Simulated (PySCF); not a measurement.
tantalum atom (Ta), quartet (core potentials on Ta).

PySCF was given this input:
```python
from pyscf import gto, scf

mol = gto.Mole()
mol.atom = '''
    Ta    0.000000    0.000000    0.000000
'''
mol.basis = 'def2-svp'
mol.ecp = {'Ta': 'def2-svp'}
mol.charge = 0
mol.spin = 3
mol.verbose = 3
mol.build()

mf = scf.UHF(mol)
mf = mf.density_fit(auxbasis='def2-universal-jkfit')
mf.kernel()
```

Question: Estimate the total energy that DF-HF/def2-SVP returns for this input.

Answer: -56.2787 Eh

Question: What is the computed number of basis functions (DF-HF/def2-SVP)?

Answer: 32

These values belong to the state on which the SCF converged, which isn't shown to be the lowest.
